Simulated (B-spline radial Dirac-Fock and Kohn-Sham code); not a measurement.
Es²⁹⁺: scattering cross sections and density moments

System: Es²⁹⁺, [Xe] 4f14 5d2.

Input of the calculation (task.json; shells as n, l, electrons):

```json
{"items": [{
  "Z": 99,
  "q": 29,
  "cfg": [[1, 0, 2], [2, 0, 2], [2, 1, 6], [3, 0, 2], [3, 1, 6], [3, 2, 10], [4, 0, 2], [4, 1, 6], [4, 2, 10], [4, 3, 14], [5, 0, 2], [5, 1, 6], [5, 2, 2]],
  "A": 252,
  "rrms": 5.8505,
  "do": ["scatter"],
  "s": [0.0, 0.05, 0.07, 0.08, 0.11, 0.13, 0.17, 0.22, 0.28, 0.35, 0.44, 0.57, 0.72, 0.91, 1.16, 1.48, 1.88, 2.39, 3.04, 3.86, 4.91, 6.24, 7.94],
  "pz": [0, 0.1, 0.14, 0.19, 0.26, 0.36, 0.5, 0.69, 0.95, 1.3, 1.8, 2.5, 3.4, 4.7, 6.5, 9.0, 12.0, 17.0, 24.0, 33.0, 45.0],
  "hv_scatter": [1000, 5000, 10000, 17479.3, 20000, 30000, 500000, 1000000]
}]}
```

Command: `python xray_run.py task.json out`

Level of theory: relativistic Hartree-Fock (Dirac-Fock) wave functions, averaged over the configuration; a radial finite-basis atomic code.

```
Sum of ⟨r⟩                          : 18.57 bohr
Sum of ⟨r²⟩                         : 7.903 bohr²
Sum of ⟨1/r⟩                        : 872.13 per bohr
Langevin diamagnetic susceptibility : -6.26 × 10⁻⁶ cm³/mol
Lamb shielding (α²/3)Σ⟨1/r⟩         : 15480 ppm
```

Coherent scattering is the Thomson cross section weighted by f₀², without anomalous dispersion; incoherent scattering is Klein-Nishina weighted by S. The Lamb formula is the non-relativistic shielding expression. Electron correlation is left out. A dash stands where the photon energy is too low for the impulse approximation behind that column.

| hν (keV) | coherent (b) | incoherent (b) | incoherent per electron (b) |
| --- | --- | --- | --- |
| 1 | 3242 | – | – |
| 5 | 2873 | 2.196 | 0.0314 |
| 10 | 2143 | 6.133 | 0.0876 |
| 17.4793 | 1332 | 11.33 | 0.162 |
| 20 | 1152 | 12.73 | 0.182 |
| 30 | 699.1 | 17.08 | 0.244 |
| 500 | 6.724 | 19.35 | 0.276 |
| 1000 | 1.799 | 14.51 | 0.207 |

Incoherent scattering overtakes coherent scattering between 30 and 500 keV.
